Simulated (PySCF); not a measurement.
**Vertical excitation energies**

ZnMe2(SMe2)2, C6H18S2Zn (singlet state).
SMILES: `C[S](C)->[Zn]([CH3])([CH3])<-[S](C)C`

The calculation used TDDFT CAM-B3LYP/def2-SVPD, vertical, gas phase, core orbitals frozen in the response in PySCF. Geometry: PBE0-D3(BJ)/def2-SVP; no solvent, vibrations or thermal averaging.

```csv
state,E (eV),λ (nm),f,|μ| (D),"main configurations (H = HOMO, L = LUMO)"
S1,5.70,217.5,0.0012,0.23,"H-2→L+1 (32%), H-2→L (19%), H-2→L+4 (10%)"
S2,5.71,217.1,0.0001,0.06,"H-1→L+1 (40%), H-1→L (19%)"
S3,6.02,206.0,0.121,2.30,"H→L+1 (75%), H→L+4 (11%)"
S4,6.13,202.2,0.041,1.34,"H-1→L (41%), H-1→L+1 (19%), H-2→L+2 (14%)"
S5,6.20,200.1,0.042,1.34,"H-1→L+2 (41%), H-2→L (40%)"
S6,6.25,198.5,0.0006,0.16,"H→L+2 (63%), H→L+9 (15%)"
S7,6.41,193.5,0.0056,0.48,"H→L (53%), H→L+4 (15%)"
S8,6.43,192.7,0.0074,0.55,"H→L+3 (39%), H-2→L+2 (14%), H-1→L (11%)"
S9,6.59,188.3,0.018,0.86,"H-1→L+3 (54%), H→L+4 (11%)"
S10,6.66,186.1,0.0091,0.60,"H-2→L+3 (50%), H-1→L+1 (11%), H-1→L+5 (11%)"
S11,6.82,181.9,0.0032,0.35,"H-1→L+4 (30%), H→L+3 (20%), H-2→L+2 (15%)"
S12,6.82,181.8,0.0013,0.22,"H→L+4 (47%), H→L (24%), H→L+1 (8%)"
S13,6.99,177.5,0.042,1.25,"H-2→L+1 (28%), H-1→L+2 (27%), H-2→L (13%)"
S14,7.12,174.0,0.0034,0.35,"H-2→L+2 (29%), H-1→L+4 (25%), H-1→L (11%)"
S15,7.31,169.6,0.012,0.64,H→L+5 (51%)
```

Triplets, Tamm–Dancoff:

| state | E (eV) | λ (nm) | main configurations (H = HOMO, L = LUMO) |
| --- | --- | --- | --- |
| T1 | 5.31 | 233.5 | H-2→L+1 (30%), H-2→L (16%), H-2→L+4 (11%) |
| T2 | 5.33 | 232.7 | H-1→L+1 (33%), H-1→L (14%) |
| T3 | 5.67 | 218.6 | H→L+1 (63%), H→L+4 (15%) |
| T4 | 5.95 | 208.5 | H-1→L (24%), H-1→L+1 (22%), H→L+3 (14%) |

The lowest singlet comes at 218 nm (550 kJ/mol) in the ultraviolet; it is very weak; its leading configuration is HOMO-2→LUMO+1 (32%). The strongest level in the table is S3 at 6.02 eV (206 nm, f = 0.121). S11/S12 lie within about 0.01 eV of each other. Löwdin shares by element: HOMO carbon 57% or more, zinc 17%, hydrogen 4% or more (atoms not listed hold the other 21%); LUMO sulfur 53%, carbon 13% or more (atoms not listed hold the other 35%); for S3 the Löwdin share of zinc is 17% in HOMO and 8% in LUMO+1. Weighted by f, the mean energy of these states is 6.33 eV. The oscillator strengths of these states sum to 0.307; summed over the whole spectrum of an exact calculation they would give the number of electrons, 116 (Thomas–Reiche–Kuhn). Of the 15 states listed, 6 reach f = 0.01 and 1 stays under 0.0005. Singlets were solved by full linear response, triplets in the Tamm–Dancoff approximation.

Run time: the TDDFT CAM-B3LYP/def2-SVPD run behind this (27 atoms in its input) needed 3 min of wall time on 2 threads of Intel Xeon Platinum 8375C, with a peak memory of 3.1 GiB. The host was shared, so the time is rough.
